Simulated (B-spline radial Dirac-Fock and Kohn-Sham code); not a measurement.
## Elastic and transport cross sections of moscovium for electrons

Model: relativistic (Dirac) partial waves in the static field of the Dirac-Fock atom with Furness-McCarthy exchange, without polarisation or absorption potentials. Program: a radial B-spline solver. σ_tr1 and σ_tr2 weight the cross section with 1 − P₁ and 1 − P₂ of cos θ; "backward" is the share scattered beyond 90°.

| energy (eV) | σ (a₀²) | σ_tr1 (a₀²) | σ_tr2 (a₀²) | σ/σ_tr1 | backward (%) |
| --- | --- | --- | --- | --- | --- |
| 30000 | 2.45 | 0.0545 | 0.0952 | 45.1 | 0.55 |
| 33900 | ? | ? | ? | ? | ? |
| 35400 | 2.24 | 0.0430 | 0.0766 | 52.0 | 0.48 |
| 37400 | 2.17 | 0.0398 | 0.0712 | 54.5 | 0.45 |
| 50000 | 1.84 | 0.0262 | 0.0483 | 70.1 | 0.35 |
| 56700 | 1.71 | 0.0219 | 0.0408 | 78.2 | 0.31 |
| 57200 | 1.70 | 0.0216 | 0.0403 | 78.8 | 0.31 |
| 69600 | 1.53 | 0.0163 | 0.0309 | 93.5 | 0.26 |
| 100000 | 1.25 | 0.00971 | 0.0189 | 129 | 0.18 |
| 130000 | 1.09 | 0.00668 | 0.0133 | 163 | 0.14 |
| 200000 | 0.885 | 0.00362 | 0.00743 | 244 | 0.088 |
| 300000 | 0.747 | 0.00204 | 0.00432 | 366 | 0.054 |

Problem. Fill in the row for 33.9 keV.

Solution. σ = 2.29 a₀², σ_tr1 = 0.0457 a₀², σ_tr2 = 0.0811 a₀², σ/σ_tr1 = 50.1, backward 0.50 %. The ratio σ/σ_tr1 is roughly the number of elastic collisions that randomise the direction.

Values without a named source are computed, but for edge energies of neutral atoms, which are taken from tables.
